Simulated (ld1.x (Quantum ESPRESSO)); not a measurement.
**H (Z = 1) TM: all-electron and pseudo phase curves**

ld1.x (Quantum ESPRESSO) 7.5 input, shortened:

```
&input
   title='H', zed=1., rel=0, dft='PZ', iswitch=3,
   config='1s0.5 2p-2'
 /
 &inputp
   pseudotype=2, tm=.true., lloc=-2, rcloc=0.45,
   nlcc=.false.
 /
2
1S  1  0   0.50   0.00  0.60  0.60  0.0
2P  2  1  -2.00   0.45  0.55  0.55  0.0
 &test
   configts(1)='1s0.5'
 /
```

The phase is arctan(r·u′/u) with u = r·R(r), unwrapped; energies in Ry, scanned from -3 to 5 Ry. A pole is an energy at which the radial function vanishes at the test radius. The pseudo phase is shifted by a multiple of π to meet the all-electron one at the reference energy, and phase errors are pseudo minus all-electron; the curves can meet again beyond the range given. Levels narrower than the energy grid can be missing from the lists of poles.

```
channel  radius (bohr)  reference energy (Ry)  poles, all-electron  poles, pseudo  unbroken range about the reference energy with phases within 0.05 rad  phase error 1 Ry above the reference energy (rad)
      s           0.65                  -0.91                 none           none                                                        the whole range                                             +0.000
      p           0.65                   0.45                 none           none                                                        the whole range                                             -0.000
```

Phases in the p channel:

| E (Ry) | all-electron | pseudo |
| --- | --- | --- |
| -3.00 | 1.095 | 1.095 |
| -2.76 | 1.090 | 1.090 |
| -2.52 | 1.086 | 1.086 |
| -2.28 | 1.081 | 1.081 |
| -2.04 | 1.076 | 1.076 |
| -1.80 | 1.071 | 1.071 |
| -1.56 | 1.066 | 1.066 |
| -1.32 | 1.061 | 1.061 |
| -1.08 | 1.056 | 1.056 |
| -0.84 | 1.050 | 1.050 |
| -0.60 | 1.045 | 1.045 |
| -0.36 | 1.039 | 1.039 |
| -0.12 | 1.033 | 1.033 |
| 0.12 | 1.027 | 1.027 |
| 0.36 | 1.021 | 1.021 |
| 0.60 | 1.015 | 1.015 |
| 0.84 | 1.008 | 1.008 |
| 1.08 | 1.002 | 1.002 |
| 1.32 | 0.995 | 0.995 |
| 1.56 | 0.988 | 0.988 |
| 1.80 | 0.980 | 0.980 |
| 2.04 | 0.973 | 0.973 |
| 2.28 | 0.965 | 0.965 |
| 2.52 | 0.957 | 0.957 |
| 2.76 | 0.949 | 0.949 |
| 3.00 | 0.941 | 0.941 |
| 3.24 | 0.932 | 0.932 |
| 3.48 | 0.923 | 0.923 |
| 3.72 | 0.913 | 0.913 |
| 3.96 | 0.904 | 0.904 |
| 4.20 | 0.894 | 0.894 |
| 4.44 | 0.883 | 0.883 |
| 4.68 | 0.873 | 0.873 |
| 4.92 | 0.862 | 0.862 |

Cost: the calculation behind this needed 0.19 s of wall time on one thread (processor not recorded).
